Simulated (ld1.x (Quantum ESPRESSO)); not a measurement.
# Pseudopotential generation for neptunium: TM, revPBE, fully relativistic.

* Element: neptunium
* Generator: ld1.x (Quantum ESPRESSO) 7.5
* Type: norm-conserving Troullier–Martins (Kleinman–Bylander form)
* Functional: revPBE
* Relativity: fully relativistic
* Frozen core: [Xe] 4f14 5d10
* Valence charge: 15
* Reference configuration: 5f4 6s2 6p6 6d1 7s1.5 7p0.5
* Partial waves: 6p (bound): rc 3.00 bohr; 6d (bound): rc 3.40 bohr; 5f (bound): rc 1.35 bohr; 6s (bound): rc 1.70 bohr
* Local potential: the s channel
* Core correction: none

Open shells are filled in proportion to 2j + 1 (rel_dist='average').

Occupied shells without a wave of their own: 7p, 7s. They enter only through the test configuration that unscreens the potential.

All-electron outer shells of the reference configuration (revPBE, scalar-relativistic, ld1.x):

```tsv
shell	level (eV)	outermost node (bohr)	outermost maximum (bohr)
5p	-218.08	0.40	0.69
5d	-105.38	0.42	0.78
6s	-50.68	0.76	1.32
6p	-24.72	0.87	1.58
5f	-4.99	0.43	1.02
7s	-4.71	1.71	3.38
6d	-2.79	1.05	2.32
7p	-1.45	2.17	4.85
```

Tests: 5f4 6s2 6p6 6d1 7s2 7p0; 5f4 6s2 6p6 6d1 7s1 7p0; 5f4 6s2 6p6 6d1 7s0 7p0; 5f5 6s2 6p6 6d0 7s1 7p0; 5f4 6s2 6p6 6d2 7s1 7p0; 5f4 6s2 6p6 6d0 7s2 7p1; 5f4 6s1 6p6 6d1 7s2 7p0. Which has the largest error in its energy relative to the reference configuration, and how large is it?

5f4 6s2 6p6 6d1 7s0 7p0, with -426 meV (all-electron minus pseudo) on +17.30 eV.

An occupied level of the Bessel-basis test differs from the generator's by 0.80 Ry, so cutoffs and ghosts were not judged.

Time and hardware: the run behind this took 4.2 s of wall time on one thread (processor not recorded).
